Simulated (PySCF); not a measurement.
H₃F₂GaO₂ (SMILES O.[OH][Ga]([F])[F]), singlet, geometry from GFN2-xTB (such geometries of metal compounds can be far from the true shape); PySCF with PBE0/6-31G.

Starting point, a job that works:

The PySCF input:
```python
from pyscf import gto, scf, dft

mol = gto.M(
    atom='''
Ga    0.15785241   -0.07212085   -0.14901884
F     0.91165711    1.47513746    0.15826264
F     0.96911838   -1.44784761    0.52087633
O    -0.90897105   -0.21854122   -1.50774490
H    -0.70621415   -0.83182180   -2.21082824
O    -1.34262339    0.35554011    1.25611926
H    -2.07383766    0.77403465    0.78214655
H    -1.02759679    0.95193374    1.94902020
''',
    basis='6-31g',
    verbose=4,
)

mf = dft.RKS(mol)
mf.xc = 'pbe0'
mf.kernel()
```

It converges to -2275.91008 Eh.

Edit:
```diff
 mf = dft.RKS(mol)
-mf.xc = 'pbe0'
+mf.xc = '0.25*HF + 0.75*PBE + PBE'
 mf.kernel()
```

Q: What does the program do after this edit?

A: The text has no comma between exchange and correlation. The run ends without an error, but with the wrong result: -2391.21055 Eh against -2275.91008 Eh for the correct input (-115.30 Eh). Signs: functional in use 0.25*HF + 0.75*PBE + PBE in place of pbe0.

Edit:
```diff
 mf = dft.RKS(mol)
-mf.xc = 'pbe0'
+mf.xc = '0.25*HF + PBE, PBE'
 mf.kernel()
```

Q: What happens when this is run?

A: The exchange weights add up to more than one. The run ends without an error, but with the wrong result: -2303.82483 Eh against -2275.91008 Eh for the correct input (-27.91 Eh). Signs: functional in use 0.25*HF + PBE, PBE in place of pbe0.
